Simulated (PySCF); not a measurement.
CCl2F, charge +1, singlet, at a GFN2-xTB geometry (a state made from the parent by changing its charge); HF/cc-pVDZ, IEF-PCM(water) (PySCF).

Starting point, a job that works:

PySCF was given this input:
```python
from pyscf import gto, scf, solvent

mol = gto.M(
    atom='''
F    -0.044891    1.567187   -0.020760
C    -0.007837    0.273588   -0.003624
Cl    1.473505   -0.420795    0.043949
Cl   -1.446973   -0.505452   -0.031679
''',
    basis='cc-pvdz',
    charge=1,
    spin=0,
    verbose=4,
)

mf = scf.RHF(mol)
mf = mf.PCM()
mf.with_solvent.method = 'IEF-PCM'
mf.with_solvent.eps = 78.3553
mf.kernel()
```

It converges to -1056.04767 Eh.

Edit:
```diff
 mf = scf.RHF(mol)
-mf = mf.PCM()
-mf.with_solvent.method = 'IEF-PCM'
-mf.with_solvent.eps = 78.3553
+mf.PCM()
 mf.kernel()
```

**Question.** Predict the outcome of the edited job.

**Answer.** mf.PCM() returns a new object, which wasn't kept. The run ends without an error, but with the wrong result: -1055.94752 Eh against -1056.04767 Eh for the correct input (62.8 kcal/mol).

Edit:
```diff
 mf.with_solvent.method = 'IEF-PCM'
-mf.with_solvent.eps = 78.3553
+mf.with_solvent.eps = 'water'
 mf.kernel()
```

**Question.** What does the program do after this edit?

**Answer.** Eps was given the solvent's name. The program stops before any SCF cycle: `TypeError: unsupported operand type(s) for -: 'str' and 'float'`.
